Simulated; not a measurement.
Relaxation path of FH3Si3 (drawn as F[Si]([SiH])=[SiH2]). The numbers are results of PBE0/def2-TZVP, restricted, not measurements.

```xyz
7

F      0.6170     2.2346     0.8249
Si     2.1409    -0.2710    -0.9086
Si    -1.4090    -0.1588     0.0888
Si     0.4102     0.7354     0.0813
H      2.3759    -1.5739    -0.2690
H     -1.5853    -1.4671    -0.5588
H     -2.5496     0.5008     0.7414
```
Charge 0, spin multiplicity 1.

Energy above the end point at the optimiser's evaluations (trial steps that it rejected included):

(evaluation, kcal/mol): (1, 45.34); (2, 28.82); (3, 23.99); (4, 21.25); (5, 18.80); (6, 17.52); (7, 16.96); (8, 16.57); (9, 15.50); (10, 14.27); (11, 12.43); (12, 10.68); (13, 10.32); (14, 9.70); (15, 9.39); (17, 9.24); (18, 9.10); (19, 8.90); (20, 8.56); (21, 6.87); (22, 4.36); (23, 1.67); (24, 0.75); (25, 0.90); (26, 0.06); (27, 0.54); (28, 0.02); (29, 0.00); (30, 0.00); (31, 0.00)

Distances along the way (Å):

```csv
evaluation,Si2–Si3,Si4–H5
1,3.69,3.05
7,3.69,2.47
13,2.70,2.47
19,2.68,2.08
25,2.54,1.70
31,2.53,1.67
```

Outcome: it rearranges (formed Si2–Si3, Si4–H5); minimum (C1). Another start of this set ends 6.13 kcal/mol lower at this level (F[SiH]1[SiH]=[SiH]1; Cs).
